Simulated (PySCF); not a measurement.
# $^{17}$O chemical shifts

Theoretical values (PySCF): GIAO PBE0/pcSseg-1 shieldings, geometry from GFN2-xTB. A single conformation, non-relativistic Hamiltonian, fast rotation and ring inversion assumed for equivalent nuclei, isolated molecule.

Shieldings were converted by a linear fit to measured shifts: $^{17}$O (scatter 10.7 ppm rms, 12.2 ppm with the 3 outliers that the fit left out vs liquid water, solution or neat liquid). Occasional misses reach two or three times the rms, and more in compound classes unlike the fitted ones.

(1) Give the $^{17}$O shifts of `C=C(CNC=O)[SiH2]C`, `CO[C@@H](CC#N)[Si@@H](N)O[SiH3]`, `O[SiH](O)O[SiH2]C(F)(F)F`.

(2) Order these by $^{17}$O shift, lowest first.
A. CNC(=O)C/C=C\[SiH3]
B. [SiH3]N[C@H]1C=COCC1
C. C[C@@H]([SiH2]P)[SiH2]C=O
D. C=CCN[SiH2]C(C)=O
E. N#CC1=CCC1=O

Answers

(1) 
| compound | environment | δ (ppm) |
| --- | --- | --- |
| C=C(CNC=O)[SiH2]C | amide-type carbonyl oxygen | 335.9 |
| [CH3:1][O:2][C@@H:3]([CH2:4][C:5]#[N:6])[Si@@H:7]([NH2:8])[O:9][SiH3:10] | O2: ether oxygen | -11.9 |
| [CH3:1][O:2][C@@H:3]([CH2:4][C:5]#[N:6])[Si@@H:7]([NH2:8])[O:9][SiH3:10] | O9: oxygen bonded to 2 Si | -12.2 |
| [OH:1][SiH:2]([OH:3])[O:4][SiH2:5][C:6]([F:7])([F:8])[F:9] | O4: oxygen bonded to 2 Si | 20.7 |
| [OH:1][SiH:2]([OH:3])[O:4][SiH2:5][C:6]([F:7])([F:8])[F:9] | O1/3: oxygen bonded to Si, H (×2) | 10.2 |

(2) B (65.5 ppm, ether oxygen), A (338.3 ppm, amide-type carbonyl oxygen), E (519.0 ppm, ketone oxygen), D (715.8 ppm, carbonyl oxygen), C (824.4 ppm, carbonyl oxygen).

In solution the two oxygens of a carboxylic acid give one averaged line by proton exchange, and hydrogen bonding shields acid and N–H amide carbonyl oxygens by tens of ppm; neither is in these numbers.

Cost: 8 timed runs behind this (PBE0/pcSseg-1 NMR shielding; inputs of 10 to 22 atoms) took 12 s to 2.1 min of wall time each (median 55 s), on one thread of various Arm Neoverse processors. The hosts were shared with other jobs.
